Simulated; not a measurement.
Consider the substitution at a C–Si bond: `O=C[SiH2][SiH2][SiH3]` + `OC[SiH2]O` → `O=CO[SiH2]CO` + `[SiH3][SiH2][SiH3]`.

Calculated with an electronic-structure code (gas phase, PBE0-D4/def2-TZVP geometries, no zero-point term in ΔE). CBS: MP2 limit from def2 TZ/QZ plus the TZ coupled-cluster correction, frozen cores. Functionals use def2-TZVPP. One conformer a species, not always the lowest.

```tsv
level	ΔE (kJ/mol)
PBE-D4	-51.3
B2PLYP	-55.8
```

(1) What does CCSD(T)/CBS give? (An estimate is asked.)

Largest T1 diagnostic among the species: 0.016.

Results:

(1) The program gave: -47.4 kJ/mol. The listed levels differ from it by -3.9, -8.4 kJ/mol.

In def2-TZVPP, CCSD(T) changes the Hartree–Fock value by +17.3 kJ/mol (the triples alone add +0.8 kJ/mol) and MP2 changes it by +16.3 kJ/mol. The D4 term adds +3.3 kJ/mol with B3LYP and +1.8 kJ/mol with PBE0; it sums over pairs of atoms, weighted by their polarisabilities, and B3LYP, whose exchange is more repulsive, gets the larger term. From PBE to PBE0 (25 % exact exchange), in def2-TZVPP and without D4, ΔE moves by −3.7 kJ/mol.

B3LYP here is the variant with VWN-RPA as its local correlation; programs differ in this.

CCSD(T)/CBS has its own doubt, a few kJ/mol and more with outer-core shells, so smaller differences from it don't rank the levels.

Wall times of runs on species here (10 to 13 atoms): PBE-D4/def2-TZVPP single point (4 runs), 1.1 to 3.9 s each; CCSD(T)/def2-TZVPP single point (4 runs), 15 s to 5.6 min each. They ran on 2 to 4 threads of various Arm Neoverse and Intel Xeon processors. The hosts were shared with other jobs. The program was a development build.
